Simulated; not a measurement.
Ionisation ladder of radon, from Rn XXIII to Rn XLIV. Each ion is in the ground configuration listed by NIST, and IE = E(next ion) - E(this ion). All-electron calculation, scalar-relativistic Kohn-Sham, LDA (Slater exchange, VWN5 correlation), spin-polarised, spherical densities, finite nucleus; open shells are filled with parallel spins first (spin-orbit coupling, left out, can overturn this in heavy ions); Fermi nuclear charge, rms radius 5.6915 fm. Program: a radial shooting solver on a logarithmic mesh with Libxc functionals.

| species | configuration | IE, Delta-SCF (eV) | -e(HOMO) (eV) | HOMO | IE, NIST (eV) | kind | error (eV) |
|---|---|---|---|---|---|---|---|
| Rn XXIII | [Kr] 4d10 4f14 5s2 5p2 | 604.50 | 590.60 | 5p up | 640 | theory | -35.5 |
| Rn XXIV | [Kr] 4d10 4f14 5s2 5p1 | 633.04 | 619.22 | 5p up | 680 | theory | -47.0 |
| Rn XXV | [Kr] 4d10 4f14 5s2 | 751.69 | 736.75 | 5s | 760 | theory | -8.3 |
| Rn XXVI | [Kr] 4d10 4f14 5s1 | 785.31 | 770.27 | 5s up | 800 | theory | -14.7 |
| Rn XXVII | [Kr] 4d10 4f14 | 903.21 | 876.72 | 4f | 850 | theory | +53.2 |
| Rn XXVIII | [Kr] 4d10 4f13 | 957.34 | 930.32 | 4f down | 920 | theory | +37.3 |
| Rn XXIX | [Kr] 4d10 4f12 | 1012.5 | 985.01 | 4f down | 980 | theory | +32.5 |
| Rn XXX | [Kr] 4d10 4f11 | 1068.8 | 1040.8 | 4f down | 1050 | theory | +18.8 |
| Rn XXXI | [Kr] 4d10 4f10 | 1126.1 | 1097.6 | 4f down | 1110 | theory | +16.1 |
| Rn XXXII | [Kr] 4d10 4f9 | 1184.4 | 1155.4 | 4f down | 1180 | theory | +4.4 |
| Rn XXXIII | [Kr] 4d10 4f8 | 1243.6 | 1214.2 | 4f down | 1250 | theory | -6.4 |
| Rn XXXIV | [Kr] 4d10 4f7 | 1318.2 | 1287.8 | 4f up | 1310 | theory | +8.2 |
| Rn XXXV | [Kr] 4d10 4f6 | 1380.4 | 1349.5 | 4f up | 1390 | theory | -9.6 |
| Rn XXXVI | [Kr] 4d10 4f5 | 1443.5 | 1412.2 | 4f up | 1460 | theory | -16.5 |
| Rn XXXVII | [Kr] 4d10 4f4 | 1507.7 | 1475.8 | 4f up | 1520 | theory | -12.3 |
| Rn XXXVIII | [Kr] 4d10 4f3 | 1572.7 | 1540.5 | 4f up | 1590 | theory | -17.3 |
| Rn XXXIX | [Kr] 4d10 4f2 | 1638.7 | 1606.0 | 4f up | 1660 | theory | -21.3 |
| Rn XL | [Kr] 4d10 4f1 | 1705.7 | 1672.5 | 4f up | 1720 | theory | -14.3 |
| Rn XLI | [Kr] 4d10 | 2049.4 | 2019.3 | 4d | 2033 | theory | +16.4 |
| Rn XLII | [Kr] 4d9 | 2112.8 | 2082.5 | 4d down | 2094 | theory | +18.8 |
| Rn XLIII | [Kr] 4d8 | 2176.7 | 2146.1 | 4d down | 2158 | theory | +18.7 |
| Rn XLIV | [Kr] 4d7 | 2240.9 | 2210.2 | 4d down | 2227 | theory | +13.9 |

Reference values: NIST Atomic Spectra Database (exp. = measured, semi-emp. = semi-empirical, theory = theoretical value adopted there). The ionisation energy per charge of the ion left behind rises most, in proportion, at Rn XLI ([Kr] 4d10), from 42.641 to 49.986 eV. Open shells are spherical and high-spin; term and fine-structure splittings are not resolved. Spin-orbit splitting is averaged out at the scalar-relativistic level.

Timing: 23 timed runs behind this needed 0.18 to 0.25 s of wall time each (median 0.21 s), on one thread (processor not recorded).
